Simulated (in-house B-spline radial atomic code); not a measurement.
**Solving the quasi-particle equation for 6p of U⁶⁺**

Configuration [Xe] 4f14 5d10 6s2 6p6, start PBE; correlation leaves out the 9 deepest shells. Computed with a B-spline radial code for spherical atoms: all electrons, scalar-relativistic (spin-free one-electron X2C), finite nucleus, each spin shell either full or empty, empty states to l = 9 with an (l + 1/2)⁻⁴ tail; G0W0 by contour deformation at full frequency.

Spin-orbit coupling, left out, splits p levels strongly here.

Spin-orbit coupling splits this shell strongly; the level is its average.

At the mean-field level ε = -86.227 eV the matrix elements are Σx = -29.677 eV, v_xc = -23.684 eV and Σc(ε) = -1.404 eV, and the slope of the correlation self-energy is dΣc/dω = -0.0641. The quasi-particle energy solves E = ε + Σx − v_xc + Σc(E).

(1) What does the linearised equation give?

(2) How does that compare with the full solution and with static screening?

## Answers

(1) Z = 1/(1 − dΣc/dω) = 1/1.0641 = 0.9398. The first-order shift is Σx − v_xc + Σc(ε) = -29.677 − (-23.684) + (-1.404) = -7.397 eV, so E ≈ ε + Z × shift = -86.227 + 0.9398 × (-7.397) = -93.179 eV.

(2) Solving the equation at full frequency dependence gives E = -93.102 eV, where Σc = -0.882 eV and the weight is 0.913; the linearised value is off by 76 meV. Leaving Z out would give -93.624 eV. Static COHSEX puts -4.166 eV in place of Σc and gives -96.386 eV, 3.28 eV deeper.

Timing: the calculation behind this needed 2.7 s of wall time on one thread of Arm Neoverse V1. The host was shared, so the time is rough.
